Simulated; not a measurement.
All-electron atom: Ir IV in [Kr] 4d10 4f14 5s1.75 5p6 5d6 6p0.25 (fractional occupations, a model configuration).

Method: Dirac Kohn-Sham, exchange-only LDA, spin-unpolarised, spherical densities, finite nucleus; open shells are shared between the two j in proportion to 2j + 1; Fermi nuclear charge, rms radius 5.4032 fm; computed with a radial shooting solver on a logarithmic mesh with Libxc functionals.

Energy parts (Ry):
part                   energy
total             -35666.9000
kinetic            40623.3690
electron-nucleus  -89356.2579
Hartree            13725.2285
exchange            -659.2396

Orbitals (lengths in bohr, moments of r in powers of bohr; <r^-3> diverges for s and p1/2):
| orbital | occ. | eigenvalue (Ry) | <r^4> | <r^2> | <r^-3> |
|---|---|---|---|---|---|
| 1s1/2 | 2 | -5582.420 | 4.825e-07 | 0.0004202 | - |
| 2s1/2 | 2 | -977.9469 | 0.00007102 | 0.006369 | - |
| 2p1/2 | 2 | -937.4815 | 0.00004237 | 0.004520 | - |
| 2p3/2 | 4 | -817.9962 | 0.00006399 | 0.005712 | 18740 |
| 3s1/2 | 2 | -230.5074 | 0.002601 | 0.04147 | - |
| 3p1/2 | 2 | -212.2674 | 0.002275 | 0.03787 | - |
| 3p3/2 | 4 | -186.1132 | 0.003085 | 0.04436 | 4307 |
| 3d3/2 | 4 | -155.4315 | 0.002064 | 0.03415 | 749.9 |
| 3d5/2 | 6 | -149.7743 | 0.002263 | 0.03592 | 628.4 |
| 4s1/2 | 2 | -50.99431 | 0.05961 | 0.2028 | - |
| 4p1/2 | 2 | -43.28859 | 0.06413 | 0.2076 | - |
| 4p3/2 | 4 | -37.08479 | 0.08673 | 0.2416 | 1022 |
| 4d3/2 | 4 | -24.39950 | 0.1066 | 0.2581 | 158.2 |
| 4d5/2 | 6 | -23.24764 | 0.1170 | 0.2705 | 129.6 |
| 4f5/2 | 6 | -7.09170 | 0.2526 | 0.3445 | 25.79 |
| 4f7/2 | 8 | -6.86186 | 0.2684 | 0.3547 | 24.53 |
| 5s1/2 | 1.75 | -9.54992 | 1.647 | 1.064 | - |
| 5p1/2 | 2 | -7.10160 | 2.373 | 1.258 | - |
| 5p3/2 | 4 | -6.07183 | 3.362 | 1.494 | 167.2 |
| 5d3/2 | 2.4 | -2.78426 | 11.69 | 2.642 | 15.45 |
| 5d5/2 | 3.6 | -2.67462 | 13.13 | 2.801 | 12.39 |
| 5f5/2 | 0 | -0.72281 | 666.6 | 20.18 | 0.1823 |
| 5f7/2 | 0 | -0.72141 | 674.6 | 20.32 | 0.1784 |
| 6s1/2 | 0 | -2.30205 | 57.76 | 6.337 | - |
| 6p1/2 | 0.0833333 | -1.75119 | 104.6 | 8.482 | - |
| 6p3/2 | 0.166667 | -1.61028 | 138.4 | 9.790 | 23.50 |

The highest occupied level is 6p3/2 at -21.909 eV. The configuration is held as typed, so some empty levels lie below it. The electron density at the nucleus is 1.813e+06 e/bohr^3. Summed over all electrons, <r^2> = 39.20 bohr^2, which gives a Langevin (diamagnetic) susceptibility term of -31 x 10^-6 cm^3/mol. The density falls to 0.001 e/bohr^3 at r = 3.55 bohr.

Time and hardware: the run behind this needed 0.18 s of wall time on one thread (processor not recorded).
